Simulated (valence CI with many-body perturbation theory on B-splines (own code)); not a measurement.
Fm XCIV: key properties

Level of theory: valence CI with perturbative core correlation (CI+MBPT): five valence electrons over a frozen Dirac-Fock core [He], radial functions for each j: 9 s, 9 p, 8 d, 6 f, 3 g, 1 h, with the one-electron correlation potential Σ1 (screened to all orders), the two-electron term Σ2, the three-electron term Σ3, Breit, model QED; selected single and double excitations, second order for the rest (own B-spline code, finite nucleus).

No measured spectrum was set against this ion. As an estimate, large intervals hold to a few tenths of a per cent, small ones and those within an open d or f shell to about a per cent. Among the levels kept, up to 1500 cm⁻¹ of a level comes from second order outside the variational space, and about a tenth of that is noise between levels of different J, which matters for small intervals.

Levels are named by their leading jj configuration (3d3/2^4 stands for four electrons in 3d with j = 3/2), which in mixed levels can hold well under half, so a name can repeat and another be missing.

Rates and lifetimes use the calculated energies. Strong lines usually hold to 10 to 20 %, long lifetimes can be off by a factor of two.

What is the ground level?

(2s^2 2p1/2^2 2p3/2) J=3/2, composition 50 % 2s²2p³ ²P° + 28 % 2s²2p³ ²D° + 23 % 2s²2p³ ⁴S°, g = 1.271.

What is the ionisation energy?

31811 eV; NIST lists 31800 ± 400 eV (theoretical).

Among levels below 200310 × 10³ cm⁻¹, which E1 lines absorb most strongly from the ground level?

to (2s^2 2p1/2^2 3d5/2) J=5/2 at 0.06804 nm, f = 0.537; to (2s^2 2p1/2 2p3/2 3d3/2) J=5/2 at 0.05185 nm, f = 0.407; to (2s^2 2p1/2 2p3/2 3d3/2) J=3/2 at 0.05183 nm, f = 0.255.

How well does LS coupling describe the low levels?

Among the lowest 20 levels the leading LS term, summed over configurations, holds 64 % on average. For single configurations the figures are 64 % in LS and 100 % in jj coupling. Terms mix most in the J = 3/2 level at 142660 × 10³ cm⁻¹, where the leading one holds 36 %.

Where does the other parity begin?

At (2s 2p1/2^2 2p3/2^2) J=5/2, 53169 × 10³ cm⁻¹.

Name the longest-lived excited levels whose lifetime is computed, and their main decay.

(2s^2 2p1/2 2p3/2^2) J=5/2 at 48698 × 10³ cm⁻¹ lives 2.92 ps, mostly by M1 to (2s^2 2p1/2^2 2p3/2) J=3/2.

What are the static dipole polarisabilities of the lowest levels?

(2s^2 2p1/2^2 2p3/2) J=3/2 1.05e-05 (tensor 1.6e-06) bohr³, of which the core gives 4.54e-08.

Time and hardware: the run behind this took 2.7 min of wall time on one thread of Arm Neoverse V1. The host was shared, so the time is rough.
